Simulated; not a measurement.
The same atomization along the group Mg, Zn, Cd.

Calculated with an electronic-structure code (gas phase, PBE0-D4/def2-TZVP geometries, no zero-point term in ΔE). CCSD(T)/CBS is the MP2 limit (def2-TZVPP, def2-QZVPP) plus CCSD(T) − MP2 in def2-TZVPP, frozen cores. This one scheme is used for every species, atoms too. DFT in def2-TZVPP. No spin–orbit coupling; open shells (•) take unrestricted orbitals. Spin–orbit coupling would lower the free atoms: a little for O. Elements past krypton have def2 core potentials. For Cd, Mg outer-core shells are correlated without core-valence functions, so the limit isn't a true one: a few kJ/mol of doubt a bond, and 10 to 20 or more in all where bonds break to atoms. Scalar relativity is left out up to krypton. Each species was taken in one conformer, which may not be the lowest.

```csv
reaction,HF/CBS(def2) (kJ/mol),ωB97M-V (kJ/mol),PBE-D4 (kJ/mol),CCSD/CBS(def2) (kJ/mol),CCSD(T)/CBS(def2) (kJ/mol)
`[NH2][Mg][OH]` → Mg (atom) + 3 H• + N• + O•,1224,1871,1905,1870,1901
`[NH2][Zn][OH]` → Zn (atom) + 3 H• + N• + O•,1100,1761,1798,1735,1771
`[NH2][Cd][OH]` → Cd (atom) + 3 H• + N• + O•,982,1652,1684,1612,1649
```

Largest T1 diagnostic: 0.017, for Zn (atom).

For atomizations the MP2-based limit and the directly extrapolated one differ by several kJ/mol either way, and by 10 to 25 for some Ge, Se and Sn compounds, so smaller differences from it don't rank the levels.

Wall-clock times of runs on species here (6 atoms): PBE-D4/def2-TZVPP single point (3 runs), 0.6 to 2.1 s each; B97M-V/def2-TZVPP single point (3 runs), 1.8 to 4.4 s each; wB97M-V/def2-TZVPP single point (3 runs), 2.2 to 8.5 s each; PBE0-D4/def2-TZVP vibrational analysis (3 runs), 16 to 65 s each. They ran on 2 to 4 threads of AMD EPYC 7R13 (where recorded). Some hosts were shared with other jobs. The program was a development build.
